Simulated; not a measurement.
The mean radii <r> (bohr) of the occupied orbitals of an atom or ion are listed with their occupations. Calculated with a radial shooting solver on a logarithmic mesh with Libxc functionals: Dirac Kohn-Sham, PBE, spin-unpolarised, spherical densities, point nucleus.

orbital  occ.      <r>
1s1/2       2  0.01237
2s1/2       2  0.05106
2p1/2       2  0.04099
2p3/2       4  0.05209
3s1/2       2   0.1334
3p1/2       2   0.1249
3p3/2       4   0.1448
3d3/2       4   0.1244
3d5/2       6   0.1301
4s1/2       2   0.2884
4p1/2       2   0.2858
4p3/2       4   0.3240
4d3/2       4   0.3182
4d5/2       6   0.3293
4f5/2       6   0.3132
4f7/2       8   0.3185
5s1/2       2   0.5894
5p1/2       2   0.6088
5p3/2       4   0.6893
5d3/2       4   0.7571
5d5/2       6   0.7847
6s1/2       2    1.292
6p1/2       2    1.435
6p3/2       4    1.688
5f5/2       6    1.125
5f7/2       3    1.160
7s1/2       1    3.361
7p1/2       1    4.099

Name the element and its charge. Open shells, if any, fill j = l - 1/2 first.

Answer. Z = 98, californium, charge +1: Cf+ in [Rn] 5f9 7s1 7p1. The 1s radius gives Z: for a bare nucleus <r> = (2 gamma + 1)/(2Z) with gamma = sqrt(1 - (Z/c)^2), 0.01223 bohr for Z = 98, and screening makes it slightly larger (0.01237 here). The occupations add up to 97, and the charge is Z minus that.

Timing: the run behind this needed 0.25 s of wall time on one thread (processor not recorded).
